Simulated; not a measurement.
# Nudged elastic band run: BClF2H

The input (input.yaml):

```yaml
crystal:
  periodic: [false, false, false]
  atoms:
    - { symbol: B, position_ang: [0.0, -0.115242, 0.438017] }
    - { symbol: H, position_ang: [1.0e-06, 1.191589, 0.921376] }
    - { symbol: F, position_ang: [1.144247, -0.342192, -0.19679] }
    - { symbol: F, position_ang: [-1.144248, -0.342191, -0.19679] }
    - { symbol: Cl, position_ang: [0.0, -0.391962, 2.264187] }
magnetization:
  spin_polarized: true
  initial_magnetization: 1
basis:
  gaussian: { orbitals: def2-SVP }
hamiltonian:
  xc: pbe0
neb:
  order_check: false
  images: 7
  f_tol: 0.05
  max_iterations: 53
  final_atoms:
    - { symbol: B, position_ang: [-3.9e-07, 0.06149481, 0.41654502] }
    - { symbol: H, position_ang: [4.478e-05, -1.08651044, 1.2035281] }
    - { symbol: F, position_ang: [1.14364519, 0.12539369, -0.25543971] }
    - { symbol: F, position_ang: [-1.14366385, 0.12533257, -0.25542664] }
    - { symbol: Cl, position_ang: [-2.572e-05, 0.77429136, 2.12079323] }
  initial_path:
    images:
      - { positions_ang: [[0.0, -0.115242, 0.438017], [1.0e-06, 1.191589, 0.921376], [1.144247, -0.342192, -0.19679], [-1.144248, -0.342191, -0.19679], [0.0, -0.391962, 2.264187]] }
      - { positions_ang: [[-4.0e-08, -0.10960768, 0.33018437], [8.0e-07, 0.92217787, 1.0489774], [1.14396017, -0.30349887, -0.30921308], [-1.14396108, -0.30349786, -0.30921297], [1.5e-07, -0.20557145, 2.46926427]] }
      - { positions_ang: [[-8.0e-08, -0.10397337, 0.22235175], [6.0e-07, 0.65276674, 1.17657881], [1.14367334, -0.26480575, -0.42163615], [-1.14367416, -0.26480472, -0.42163595], [3.0e-07, -0.01918091, 2.67434155]] }
      - { positions_ang: [[-1.2e-07, -0.09833905, 0.11451912], [4.0e-07, 0.38335561, 1.30418021], [1.14338651, -0.22611262, -0.53405923], [-1.14338724, -0.22611158, -0.53405892], [4.5e-07, 0.16720964, 2.87941882]] }
      - { positions_ang: [[-1.6e-07, -0.09270474, 0.0066865], [1.9e-07, 0.11394449, 1.43178161], [1.14309968, -0.1874195, -0.64648231], [-1.14310032, -0.18741844, -0.64648189], [6.0e-07, 0.35360018, 3.08449609]] }
      - { positions_ang: [[-2.2e-07, -0.05415485, 0.10915113], [1.134e-05, -0.18616924, 1.37471824], [1.14323606, -0.1092162, -0.54872166], [-1.1432412, -0.10923068, -0.54871808], [-5.98e-06, 0.45877298, 2.84357038]] }
      - { positions_ang: [[-2.8e-07, -0.01560496, 0.21161576], [2.249e-05, -0.48628297, 1.31765486], [1.14337243, -0.0310129, -0.45096101], [-1.14338208, -0.03104293, -0.45095427], [-1.256e-05, 0.56394577, 2.60264466]] }
      - { positions_ang: [[-3.3e-07, 0.02294493, 0.31408039], [3.363e-05, -0.78639671, 1.26059148], [1.14350881, 0.0471904, -0.35320036], [-1.14352297, 0.04714482, -0.35319046], [-1.914e-05, 0.66911856, 2.36171894]] }
      - { positions_ang: [[-3.9e-07, 0.06149481, 0.41654502], [4.478e-05, -1.08651044, 1.2035281], [1.14364519, 0.12539369, -0.25543971], [-1.14366385, 0.12533257, -0.25542664], [-2.572e-05, 0.77429136, 2.12079323]] }
```

Run as:

```bash
$ dft run input.yaml --threads 1 --pin off --max-ram 2048MiB --backend cpu --events-out ev --progress --plain --runs-dir out
```

Output, in part (warnings, iteration lines, the closing report on the highest movable image, with atoms numbered from 0):

```
NEB end point (image 0): max|allowed force component| = 1.476e-2 eV/Å (the criterion of neb.relax_end_points is 1.000e-2)
NEB end point (image 8): max|allowed force component| = 2.805e-3 eV/Å (the criterion of neb.relax_end_points is 1.000e-2)
NEB iter   1: max|band force component| = 2.509e0 eV/Å  barrier→ = 0.7866 eV  barrier← = 0.7867 eV  Δτ_max = 0.1956 Å  (280 SCF iters)
NEB iter   2: max|band force component| = 1.781e0 eV/Å  barrier→ = 0.6980 eV  barrier← = 0.6981 eV  Δτ_max = 0.1968 Å  (262 SCF iters)
NEB iter   3: max|band force component| = 3.764e0 eV/Å  barrier→ = 1.2607 eV  barrier← = 1.2608 eV  Δτ_max = 0.0982 Å  (267 SCF iters)
NEB iter   4: max|band force component| = 1.093e0 eV/Å  barrier→ = 0.6395 eV  barrier← = 0.6395 eV  Δτ_max = 0.0834 Å  (255 SCF iters)
NEB iter   5: max|band force component| = 8.338e-1 eV/Å  barrier→ = 0.5829 eV  barrier← = 0.5830 eV  Δτ_max = 0.0371 Å  (258 SCF iters)
NEB iter   6: max|band force component| = 7.931e-1 eV/Å  barrier→ = 0.5733 eV  barrier← = 0.5733 eV  Δτ_max = 0.0577 Å  (260 SCF iters)
NEB iter   7: max|band force component| = 5.317e-1 eV/Å  barrier→ = 0.5552 eV  barrier← = 0.5553 eV  Δτ_max = 0.0496 Å  (267 SCF iters)
NEB iter   8: max|band force component| = 4.643e-1 eV/Å  barrier→ = 0.5496 eV  barrier← = 0.5496 eV  CI = image 4  Δτ_max = 0.0366 Å  (261 SCF iters)
NEB iter   9: max|band force component| = 2.558e-1 eV/Å  barrier→ = 0.5462 eV  barrier← = 0.5463 eV  CI = image 4  Δτ_max = 0.1505 Å  (259 SCF iters)
NEB iter  10: max|band force component| = 5.682e0 eV/Å  barrier→ = 1.1499 eV  barrier← = 1.1499 eV  CI = image 2  Δτ_max = 0.0768 Å  (276 SCF iters)
NEB iter  11: max|band force component| = 4.554e0 eV/Å  barrier→ = 0.8929 eV  barrier← = 0.8929 eV  CI = image 2  Δτ_max = 0.0772 Å  (269 SCF iters)
NEB iter  12: max|band force component| = 3.662e0 eV/Å  barrier→ = 0.7401 eV  barrier← = 0.7402 eV  CI = image 2  Δτ_max = 0.1146 Å  (271 SCF iters)
NEB iter  13: max|band force component| = 7.214e-1 eV/Å  barrier→ = 0.5490 eV  barrier← = 0.5491 eV  CI = image 4  Δτ_max = 0.1239 Å  (276 SCF iters)
NEB iter  14: max|band force component| = 3.913e-1 eV/Å  barrier→ = 0.5461 eV  barrier← = 0.5462 eV  CI = image 4  Δτ_max = 0.1087 Å  (273 SCF iters)
NEB iter  15: max|band force component| = 1.847e0 eV/Å  barrier→ = 0.5630 eV  barrier← = 0.5630 eV  CI = image 2  Δτ_max = 0.0551 Å  (256 SCF iters)
NEB iter  16: max|band force component| = 2.155e0 eV/Å  barrier→ = 0.6336 eV  barrier← = 0.6337 eV  CI = image 3  Δτ_max = 0.0278 Å  (265 SCF iters)
NEB iter  17: max|band force component| = 1.401e0 eV/Å  barrier→ = 0.5587 eV  barrier← = 0.5588 eV  CI = image 3  Δτ_max = 0.0560 Å  (272 SCF iters)
NEB iter  18: max|band force component| = 5.613e-1 eV/Å  barrier→ = 0.5443 eV  barrier← = 0.5443 eV  CI = image 4  Δτ_max = 0.0463 Å  (269 SCF iters)
NEB iter  19: max|band force component| = 4.848e-1 eV/Å  barrier→ = 0.5444 eV  barrier← = 0.5444 eV  CI = image 4  Δτ_max = 0.0262 Å  (248 SCF iters)
NEB iter  20: max|band force component| = 1.854e-1 eV/Å  barrier→ = 0.5445 eV  barrier← = 0.5445 eV  CI = image 4  Δτ_max = 0.0194 Å  (242 SCF iters)
NEB iter  21: max|band force component| = 3.159e-1 eV/Å  barrier→ = 0.5447 eV  barrier← = 0.5448 eV  CI = image 4  Δτ_max = 0.0097 Å  (238 SCF iters)
NEB iter  22: max|band force component| = 1.202e-1 eV/Å  barrier→ = 0.5450 eV  barrier← = 0.5450 eV  CI = image 4  Δτ_max = 0.0195 Å  (214 SCF iters)
NEB iter  23: max|band force component| = 5.656e-1 eV/Å  barrier→ = 0.5449 eV  barrier← = 0.5449 eV  CI = image 4  Δτ_max = 0.0097 Å  (225 SCF iters)
NEB iter  24: max|band force component| = 3.109e-1 eV/Å  barrier→ = 0.5450 eV  barrier← = 0.5450 eV  CI = image 4  Δτ_max = 0.0097 Å  (243 SCF iters)
NEB iter  25: max|band force component| = 5.074e-2 eV/Å  barrier→ = 0.5450 eV  barrier← = 0.5451 eV  CI = image 4  Δτ_max = 0.0044 Å  (231 SCF iters)
NEB iter  26: max|band force component| = 3.288e-2 eV/Å  barrier→ = 0.5450 eV  barrier← = 0.5451 eV  CI = image 4  Δτ_max = 0.0000 Å  (563 SCF iters)
Total energy: -18631.31003661 eV, -684.6880150900 hartree
Atom 0 at     0.000005    -0.085199     0.032047 Å, force    -0.000016    -0.001551     0.018675 eV/Å
Atom 1 at     0.000021     0.114945     1.255199 Å, force    -0.000000     0.008109    -0.001783 eV/Å
Atom 2 at     1.133049    -0.189822    -0.605750 Å, force    -0.011164    -0.001631    -0.008723 eV/Å
Atom 3 at    -1.133056    -0.189815    -0.605723 Å, force     0.011181    -0.001629    -0.008709 eV/Å
Atom 4 at    -0.000019     0.349892     3.154226 Å, force    -0.000002    -0.003298     0.000539 eV/Å
Dipole moment:     0.000005    -0.017666    -0.161735 e Å
```

The run converged. A vibrational analysis at the climbing image gives 2 clearly imaginary modes (162i, 43i cm⁻¹): a point of higher order. A lower path may pass nearby, or the ends, which weren't checked, may share the extra mode.

Final band:

```
image  path coordinate (Å)  energy (kJ/mol)
    0                 0.00              0.0
    1                 0.47             29.7
    2                 0.95             44.3
    3                 1.42             50.0
    4                 1.89             52.6
    5                 2.38             50.4
    6                 2.87             44.8
    7                 3.35             30.6
    8                 3.84              0.0
```

Run time: 7.9 min on 1 thread of Arm Neoverse V2, on a shared host, peak memory 0.15 GiB.
